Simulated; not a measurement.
`C=C[Te]C=C` → 4 C• + 6 H• + Te•  (atomization)

Calculated with an electronic-structure code (gas phase, PBE0-D4/def2-TZVP geometries, no zero-point term in ΔE). CCSD(T)/CBS is the MP2 limit (def2-TZVPP, def2-QZVPP) plus CCSD(T) − MP2 in def2-TZVPP, frozen cores. This one scheme is used for every species, atoms too. Open shells (•) are unrestricted, without spin–orbit coupling. Spin–orbit coupling would lower the free atoms: a little for C; strongly for Te. def2 core potentials past Kr. For Te outer-core shells are correlated without core-valence functions, so the limit isn't a true one: a few kJ/mol of doubt a bond, and 10 to 20 or more in all where bonds break to atoms. One conformer a species, not always the lowest.

```json
{"species": "`C=C[Te]C=C`", "SCS-MP2/def2-QZVPP energy (Eh)": "-423.21353"}
{"species": "C•", "SCS-MP2/def2-QZVPP energy (Eh)": "-37.76798"}
{"species": "H•", "SCS-MP2/def2-QZVPP energy (Eh)": "-0.49998"}
{"species": "Te•", "SCS-MP2/def2-QZVPP energy (Eh)": "-267.50196"}
```

Question: Work out ΔE.

Answer: ΔE = 6 × (-0.49998) + 4 × (-37.76798) + (-267.50196) − (-423.21353) = 1.63977 Eh = +4305.2 kJ/mol. CCSD(T)/CBS gives +4307.5 kJ/mol.

Largest T1 diagnostic among the species: 0.012.

In def2-TZVPP, CCSD(T) changes the Hartree–Fock value by +1090.5 kJ/mol (the triples alone add +80.8 kJ/mol) and MP2 changes it by +1160.4 kJ/mol; breaking electron pairs costs correlation energy, which Hartree–Fock lacks. Leaving LDA and LC-ωPBE aside and taking each functional with its dispersion term where it has one, the values, not all of them listed here, spread over 264.8 kJ/mol, from BHLYP-D4 to PBE-D4. LDA lies +538.8 kJ/mol from PBE without D4, its usual overbinding.

For atomizations the MP2-based limit and the directly extrapolated one differ by several kJ/mol either way, and by 10 to 25 for some Ge, Se and Sn compounds, so smaller differences from it don't rank the levels.

Wall-clock times of runs on species here (11 atoms): PBE-D4/def2-TZVPP single point, 2.9 s; LC-wPBE/def2-TZVPP single point, 3 s; BHLYP-D4/def2-TZVPP single point, 5.5 s; PBE0-D4/def2-TZVP relaxation, 27 s; PBE0-D4/def2-TZVP vibrational analysis, 3.2 min; CCSD(T)/def2-TZVPP single point, 5.6 min. They ran on 4 threads of Arm Neoverse V1. The hosts were shared, and the program was a development build.
